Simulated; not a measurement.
Values are calculated unless marked as measured or tabulated.
Polarisability of neutral helium, [He], at imaginary frequency. Code: a radial shooting solver on a logarithmic mesh with Libxc functionals. Model: scalar-relativistic Kohn-Sham, LDA (Slater exchange, Perdew-Wang correlation), spin-polarised, spherical densities, finite nucleus; Gaussian nuclear charge, rms radius 1.6755 fm. Response by self-consistent Sternheimer equations with the Hartree and adiabatic LDA kernel, the relativistic mass of each level held fixed and spin-orbit coupling left out.

w (hartree)  alpha1(iw) (bohr^3)  alpha2(iw) (bohr^5)
0.00266                    1.658                3.580
0.0143                     1.658                3.579
0.0360                     1.655                3.575
0.0697                     1.647                3.561
0.118                      1.625                3.525
0.186                      1.579                3.449
0.280                      1.491                3.298
0.413                      1.340                3.028
0.605                      1.114                2.599
0.892                     0.8303                2.013
1.35                      0.5369                1.351
2.12                      0.2906               0.7511
3.59                      0.1246               0.3257
6.94                     0.03800              0.09917
17.5                    0.006364              0.01648

Static values: alpha1 = 1.658 bohr^3 (0.2458 angstrom^3; uncoupled 1.808), alpha2 = 3.580 bohr^5, alpha3 = 18.64 bohr^7. C6 = 1.865, C8 = 21.46, triple-dipole C9 = 2.253 atomic units. One-pole (London) frequency 4 C6 / (3 alpha1^2) = 0.904 hartree, against 0.570 for minus the highest occupied eigenvalue. Recommended static value: 1.38375 bohr^3 (Schwerdtfeger and Nagle, 2023 table).

The calculation behind this took 3.3 s of wall time on one thread (processor not recorded).
